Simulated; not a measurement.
Results of a calculation; reference values are marked as such.
Mc24+, configuration [Hg] 5f(5/2: 6, 7/2: 5) (not the ground configuration). Code: a radial shooting solver on a logarithmic mesh with Libxc functionals. Model: Dirac Kohn-Sham, PBE, spin-unpolarised, spherical densities, finite nucleus; Fermi nuclear charge, rms radius 6.1 fm (estimated from 0.836 A^(1/3) + 0.57 fm).

Normalised radial functions P(r) = r R(r) (large component), r in bohr:

| r | 6s1/2 | 5f7/2 |
|---|---|---|
| 0.0007532 | 0.1718 | 0.0000 |
| 0.0009966 | 0.1930 | 0.0000 |
| 0.001308 | 0.2125 | 0.0000 |
| 0.001717 | 0.2291 | 0.0000 |
| 0.002254 | 0.2397 | 0.0000 |
| 0.002958 | 0.2402 | 0.0000 |
| 0.003914 | 0.2247 | 0.0000 |
| 0.005138 | 0.1875 | 0.0001 |
| 0.006744 | 0.1227 | 0.0002 |
| 0.008852 | 0.0274 | 0.0004 |
| 0.01162 | -0.0933 | 0.0011 |
| 0.01525 | -0.2206 | 0.0030 |
| 0.02018 | -0.3178 | 0.0078 |
| 0.02649 | -0.3223 | 0.0193 |
| 0.03477 | -0.1871 | 0.0452 |
| 0.04563 | 0.0836 | 0.0996 |
| 0.0599 | 0.3723 | 0.2029 |
| 0.07925 | 0.4481 | 0.3798 |
| 0.104 | 0.1281 | 0.6110 |
| 0.1365 | -0.4130 | 0.8228 |
| 0.1792 | -0.6133 | 0.8506 |
| 0.2352 | -0.0687 | 0.5134 |
| 0.3113 | 0.7463 | -0.2297 |
| 0.4086 | 0.6886 | -1.0343 |
| 0.5363 | -0.3898 | -1.4548 |
| 0.7039 | -1.3351 | -1.2769 |
| 0.9239 | -1.2422 | -0.7402 |
| 1.222 | -0.5493 | -0.2573 |
| 1.605 | -0.1177 | -0.0497 |
| 2.106 | -0.0103 | -0.0043 |

6s1/2: eigenvalue -660.66 eV, 5 radial nodes at r = 0.00946, 0.0423, 0.111, 0.240, 0.493 bohr, <r> = 0.792 bohr, 90 % of the charge inside 1.09 bohr. 5f7/2: eigenvalue -619.85 eV, 1 radial node at r = 0.288 bohr, <r> = 0.609 bohr, 90 % of the charge inside 0.889 bohr.

Run time: the run behind this took 0.23 s on one thread (processor not recorded).
